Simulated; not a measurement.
Reactions of C3H6AlF, SMILES `C[C]([AlH2])=CF`.

Program: an electronic-structure code. Geometries: PBE0-D4/def2-TZVP. ΔE: electronic, gas phase. CCSD(T)/CBS is the MP2 limit (def2-TZVPP, def2-QZVPP) plus CCSD(T) − MP2 in def2-TZVPP, frozen cores. This one scheme is used for every species. Double bonds are as drawn, so ΔE can hold a change between cis and trans. DFT in def2-TZVPP. Each species was taken in one conformer, which may not be the lowest.

| reaction | MP2/CBS(def2) (kcal/mol) | ωB97X-V (kcal/mol) |
| --- | --- | --- |
| `C/[C]([AlH2])=C\F` + `N=C(N)O` → `N/C(O)=[N]\[AlH2]` + `C/C=C\F` | -23.2 | -22.8 |
| `C/[C]([AlH2])=C\F` + `C=N` → `C=[N][AlH2]` + `C/C=C\F` | -15.4 | -15.6 |
| `C/[C]([AlH2])=C\F` + `CCC(C)C` → `CC(C)[CH2][AlH2]` + `CC(C)=CF` | 4.2 | 3.9 |
| `C/[C]([AlH2])=C\F` + SiH₄ → `C/[C]([AlH2])=C\[SiH3]` + H–F | -16.1 | -8.7 |
| `C/[C]([AlH2])=C\F` + `C[Si](O)(F)F` → `C[Si](F)(F)[O][AlH2]` + `C/C=C\F` | -35.8 | -35.6 |
| `C/[C]([AlH2])=C\F` + CH₃OH → `CO/C(C)=C\F` + `[AlH3]` | 21.1 | 16.8 |
| `C/[C]([AlH2])=C\F` + `N=CCCl` → `C/N=C\CCl` + `F/C=[CH]/[AlH2]` | 8.8 | 8.2 |
| `C/[C]([AlH2])=C\F` + `O[Si]Cl` → `CO[Si]Cl` + `F/C=[CH]/[AlH2]` | 13.7 | 11.4 |
| `C/[C]([AlH2])=C\F` + `CO[SiH2][SiH3]` → `CO[SiH2][AlH2]` + `C/C([SiH3])=C\F` | 4.1 | 3.8 |
| `C/[C]([AlH2])=C\F` + H₂ → `C=[C](C)[AlH2]` + H–F | -20.7 | -16.0 |

Q: Give the CCSD(T)/CBS values in the same order. (An estimate is asked.)

A: the program gave: -22.6, -15.3, 3.9, -13.7, -36.1, 19.4, 8.4, 12.5, 3.6, -19.9 kcal/mol.

Largest T1 diagnostic: 0.015, for `C=[N][AlH2]`.

Wall-clock times of runs on species here (2 to 17 atoms): PBE0-D4/def2-TZVPP single point (27 runs), 0.05 to 21 s each on 2 to 4 threads, plus one NVIDIA H100 GPU for one of the runs; CCSD(T)/def2-TZVPP single point (27 runs), 0.1 s to 27 min each on 2 to 4 threads, plus one NVIDIA H100 GPU for one of the runs. They ran on various AMD EPYC, Arm Neoverse and Intel Xeon processors (where recorded). Some hosts and some GPUs were shared, so the times are rough. The program was a development build.
